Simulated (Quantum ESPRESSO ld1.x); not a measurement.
All-electron atom: Fm4+ in [Rn] 5f10 (the NIST ground configuration). Method: Dirac Kohn-Sham, exchange-only LDA, spin-unpolarised, spherical densities, point nucleus; open shells fill j = l - 1/2 first; computed with ld1.x of Quantum ESPRESSO 7.5.

Spin-orbit splittings of the eigenvalues, e(l+1/2) - e(l-1/2), with zeta = 2 splitting/(2l+1) and mean radii in bohr:

| shell | occ. | splitting (eV) | zeta (eV) | <r> j=l-1/2 | <r> j=l+1/2 |
|---|---|---|---|---|---|
| 2p | 6 | 5850 | 3900 | 0.03950 | 0.05090 |
| 3p | 6 | 1377 | 918.2 | 0.1208 | 0.1412 |
| 3d | 10 | 264.3 | 105.7 | 0.1212 | 0.1270 |
| 4p | 6 | 374.2 | 249.5 | 0.2760 | 0.3150 |
| 4d | 10 | 66.29 | 26.52 | 0.3086 | 0.3197 |
| 4f | 14 | 18.42 | 5.262 | 0.3023 | 0.3076 |
| 5p | 6 | 97.72 | 65.15 | 0.5832 | 0.6648 |
| 5d | 10 | 14.49 | 5.795 | 0.7254 | 0.7529 |
| 5f | 10 | 2.193 | 0.6267 | 1.018 | 1.044 |
| 6p | 6 | 16.77 | 11.18 | 1.346 | 1.575 |
| 6d | 0 | 1.451 | 0.5802 | 2.073 | 2.156 |
| 6f | 0 | 0.1192 | 0.03407 | 3.912 | 3.956 |
| 7p | 0 | 3.369 | 2.246 | 3.079 | 3.473 |

Run time: the run behind this took 0.92 s of wall time on one thread of Intel Xeon at 2.6 GHz. The host was shared with other jobs.
